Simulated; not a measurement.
Coupled-cluster diagnostics for In(CNMe)H3 (C₂H₆InN).

Geometry of the singlet (PBE-D4/def2-SVP):

```tsv
atom	x (Å)	y (Å)	z (Å)
C1	-0.1841	-0.1036	-0.1212
C2	1.7707	1.0075	1.1614
In3	-1.9979	-1.1369	-1.3103
N4	0.7039	0.4011	0.4615
H5	1.9791	2.0098	0.7372
H6	2.6819	0.3826	1.0760
H7	1.5064	1.1162	2.2321
H8	-2.0336	-2.6215	-0.3799
H9	-1.2303	-1.1512	-2.8856
H10	-3.1962	0.0959	-0.9710
```

In the def2 sets In takes a core potential; there is no spin–orbit coupling. Correlated methods freeze 7 core orbitals; core or outer-core shells of In are correlated, in sets that lack core-valence functions. Another isomer (singlet) lies 0.89 eV lower at PBE0-D4/def2-TZVP; other spin states weren't run for this one.

Q: Estimate the CCSD(T) correlation energy, the shares of MP2 and (T), T1 and the reference's ⟨S²⟩ for: charge 0, singlet, own geometry in def2-SVP; and the rough time on 2 threads of Arm Neoverse V1 on a shared host.

A: 
```tsv
state	basis	correlation (eV)	MP2 share (%)	(T) share (%)	T1	⟨S²⟩ (pure)	wall time
charge 0, singlet, own geometry	def2-SVP	-16.144	88.7	3.5	0.013	0.00 (0.00)	9.5 s
```
Customary marks for T1 are 0.02 (closed shells), 0.045 (open shells) and about 0.05 (3d metals). T1 stays under 0.02 throughout.
